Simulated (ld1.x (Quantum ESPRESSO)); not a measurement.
## What one change does to a pseudopotential (thorium (Th), TM)

ld1.x (Quantum ESPRESSO) 7.5 input, shortened:

```
&input
   title='Th', zed=90., rel=2, dft='PBESOL', iswitch=3,
   config='[Rn] 5f0 6d2 7s0 7p0', rel_dist='average'
 /
 &inputp
   pseudotype=2, tm=.true., lloc=0,
   nlcc=.true.
 /
4
6P  2  1   6.00   0.00  2.70  2.70  0.0
6D  3  2   2.00   0.00  3.45  3.45  0.0
5F  4  3   0.00   0.00  1.25  1.25  0.0
7S  1  0   0.00   0.00  2.65  2.65  0.0
 &test
   configts(1)='5f0 6p6 6d2 7s0 7p0'
 /
```

Open shells are filled in proportion to 2j + 1 (rel_dist='average').

Change: scalar-relativistic.

Cutoffs: the cutoffs (Ry, on a coarse ladder) from which the occupation-weighted sum of valence levels, in a spherical-Bessel basis at the reference potential, stays within 10 and 1 mRy of its value at 400 Ry; they do not see the model core or the augmentation charge, which bear on the density cutoff. Errors are all-electron minus pseudo energies relative to the spin-unpolarised reference configuration.

Task: What does the change do?

Result: Both files keep a bound ghost (s); of the 7 tests that both files solve, the error grows in 3 and shrinks in 0 by more than 15 % and 0.3 meV (median size 25.3 → 37.3 meV).

| quantity | base | changed |
| --- | --- | --- |
| cutoffs, loose and tight | not determined | 18 Ry, 30 Ry |
| bound ghosts | s (extra level of the local part) | s (extra level of the local part) |
| error for 5f0 6p6 6d2 7s2 7p0, meV [ΔE -19.13 eV] | +33 | +38 |
| error for 5f0 6p6 6d2 7s1 7p0, meV [ΔE -12.20 → -12.20 eV] | +6.2 | +9.7 |
| error for 5f0 6p6 6d1 7s0 7p0, meV [ΔE 18.77 → 18.81 eV] | -22 | -24 |
| error for 5f0 6p6 6d2 7s0 7p1, meV [ΔE -8.23 → -8.14 eV] | -385 | -333 |
| error for 5f0 6p6 6d2.5 7s1.5 7p0, meV [ΔE -18.43 → -18.44 eV] | +34 | +37 |
| error for 5f1 6p6 6d1 7s2 7p0, meV [ΔE -18.79 → -18.96 eV] | -25 | -70 |
| error for 5f0 6p6 6d3 7s1 7p0, meV [ΔE -17.69 → -17.70 eV] | +24 | +25 |
| s: phases at 3.74 bohr within 0.05 rad from the reference energy up to (Ry; the scan ends near 5) | -0.7 | -0.7 |

Changed file: The cutoffs count occupied waves only; the empty 5f level needs 100 Ry at the loose tolerance. A true bound ghost makes a file unfit for plane-wave use even where its test errors are small: the radial tests pick states by their node count and pass the ghost by.

Of two timed runs behind this, the shorter needed 2.5 s of wall time and the longer 3.3 s, on one thread (processor not recorded).
